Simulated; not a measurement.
Question: Predict a relaxed structure of Si₂N₄, charge 0, singlet, at r2SCAN-D4/def2-SVP.

Answer: 
```xyz
6

Si   -0.0208   -1.8639   -0.2031
Si    1.3779    0.7443    1.0312
N     0.9687   -0.7992    0.5911
N    -1.2483   -0.3462   -0.9011
N    -0.8523    0.7032   -0.5201
N    -0.2252    1.5619    0.0020
```
Point group C2v (tolerance 0.1 Å). This is one stationary point.

The restricted singlet is unstable towards broken spin symmetry in Hartree–Fock (as tested in another run); at r2SCAN-D4/def2-SVP this wasn't settled. The structure comes from a short search, and lower isomers may exist.

Timing: a run of the r2SCAN-D4/def2-SVP relaxation behind this (6 atoms in its input) took 18 s (wall time) on 2 threads of Arm Neoverse V2. The host was shared with other jobs. The program was a development build.
